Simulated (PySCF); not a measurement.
A species of formula C3H11NOSi2 has this rotational fingerprint, computed with B3LYP/def2-SVPD in PySCF (dipole) on a GFN2-xTB geometry, gas phase:

* Rotational constants: A = 4738, B = 560.0, C = 536.1 MHz
* Dipole components: |μa| = 1.09 D, |μb| = 1.45 D, |μc| = 1.33 D
* Inertial defect: -66.41 u·Å²
* κ: -0.99

Question: Which structure is it? (One computed conformer of each.)
A. `[CH3:1][O:2][SiH2:3]/[CH:4]=[CH:5]\[SiH2:6][NH2:7]` with C1–O2–Si3–C4 -57°, O2–Si3–C4–C5 -43°, C4–C5–Si6–N7 -177°, C5–Si6–N7–H 49° and -175°
B. `[CH2:1]=[C:2]([CH3:3])[SiH2:4][NH:5][SiH2:6][OH:7]` with C1–C2–Si4–N5 -17°, C2–Si4–N5–Si6 169°, Si4–N5–Si6–O7 27°, N5–Si6–O7–H 46°
C. `[CH3:1][NH:2][SiH2:3][C:4](=[O:5])[SiH2:6][CH3:7]` with C1–N2–Si3–C4 -60°, N2–Si3–C4–O5 37°, Si3–C4–Si6–C7 -46°
D. `[CH2:1]=[C:2]([CH3:3])[Si@H:4]([NH2:5])[O:6][SiH3:7]` with C1–C2–Si4–N5 129°, C2–Si4–N5–H -165° and 57°, C2–Si4–O6–Si7 42°
E. `[CH2:1]=[CH:2][CH2:3][Si@@H:4]([OH:5])[SiH2:6][NH2:7]` with C1–C2–C3–Si4 -101°, C2–C3–Si4–O5 -56°, C3–Si4–O5–H -52°, C3–Si4–Si6–N7 -165°, Si4–Si6–N7–H 45° and -177°
F. `[CH3:1][O:2][SiH2:3]/[CH:4]=[CH:5]/[SiH2:6][NH2:7]` with C1–O2–Si3–C4 -57°, O2–Si3–C4–C5 155°, C4–C5–Si6–N7 160°, C5–Si6–N7–H -47° and 175°

Answer: F. It is CO[SiH2]/C=C/[SiH2]N, a near-prolate asymmetric top, point group C1. The candidates at the same level (rigid rotor, commonest isotopes):

```tsv
SMILES	A (MHz)	B (MHz)	C (MHz)	μa (D)	μb (D)	μc (D)	Δ (u·Å²)	point group	rotor
C=C(C)[SiH2]N[SiH2]O	4687	763.3	673.0	1.64	0.46	1.01	-18.97	C1	near-prolate asymmetric top
CO[SiH2]/C=C\[SiH2]N	2860	978.6	823.4	1.08	0.40	0.72	-79.38	C1	asymmetric top
C=C(C)[Si@H](N)O[SiH3]	2700	1131	871.4	1.00	0.85	0.39	-53.93	C1	asymmetric top
CN[SiH2]C(=O)[SiH2]C	3550	849.6	737.1	0.47	1.61	0.76	-51.59	C1	near-prolate asymmetric top
C=CC[Si@@H](O)[SiH2]N	2395	1109	890.9	0.48	0.89	0.64	-99.56	C1	asymmetric top
CO[SiH2]/C=C/[SiH2]N	4738	560.0	536.1	1.09	1.45	1.33	-66.41	C1	near-prolate asymmetric top
```

`C=C(C)[SiH2]N[SiH2]O` has B 36 % too high; `C=C(C)[Si@H](N)O[SiH3]` has B 102 % too high; `CN[SiH2]C(=O)[SiH2]C` has B 52 % too high; `C=CC[Si@@H](O)[SiH2]N` has B 98 % too high; `CO[SiH2]/C=C\[SiH2]N` has B 75 % too high. No structure here is proved a minimum.

Run times: 6 timed runs behind this (TDDFT B3LYP/def2-SVPD; inputs of 18 atoms) took 52 to 99 s of wall time each (median 85 s), on one thread of Arm Neoverse N1 or Intel Xeon Platinum 8259CL. The hosts were shared, so the times are rough.
